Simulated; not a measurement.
Species: Am LXVI. Configuration: [Ar] 3d10 4s2. All-electron calculation, scalar-relativistic Kohn-Sham, LDA (Slater exchange, VWN5 correlation), spin-polarised, spherical densities, finite nucleus; Fermi nuclear charge, rms radius 5.9048 fm. Program: a radial shooting solver on a logarithmic mesh with Libxc functionals.

Unscreened Slater integrals over Kohn-Sham orbitals (cm^-1). They are taken over the spin-up orbitals. Empty in this configuration: 4p.

integral,value
"F0(4s,4s)",722620
"F0(4s,3d)",899350
"G2(4s,3d)",91009
"F0(4s,3p)",883470
"G1(4s,3p)",93849
"F0(4s,3s)",888000
"G0(4s,3s)",71748
"F0(4s,4p)",706600
"G1(4s,4p)",470240
"F0(3d,3d)",1542000
"F2(3d,3d)",792300
"F4(3d,3d)",511370
"F0(3d,3p)",1443500
"F2(3d,3p)",693680
"G1(3d,3p)",752370
"G3(3d,3p)",499930
"F0(3d,3s)",1465900
"G2(3d,3s)",619520
"F0(3d,4p)",872870
"F2(3d,4p)",261530
"G1(3d,4p)",84553
"G3(3d,4p)",86558
"F0(3p,3p)",1387900
"F2(3p,3p)",691000
"F0(3p,3s)",1403900
"G1(3p,3s)",916740
"F0(3p,4p)",858020
"F2(3p,4p)",278080
"G0(3p,4p)",76902
"G2(3p,4p)",91980
"F0(3s,3s)",1423500
"F0(3s,4p)",861460
"G1(3s,4p)",85694
"F0(4p,4p)",692380
"F2(4p,4p)",356630

Run time: the calculation behind this took 0.15 s of wall time on one thread (processor not recorded).
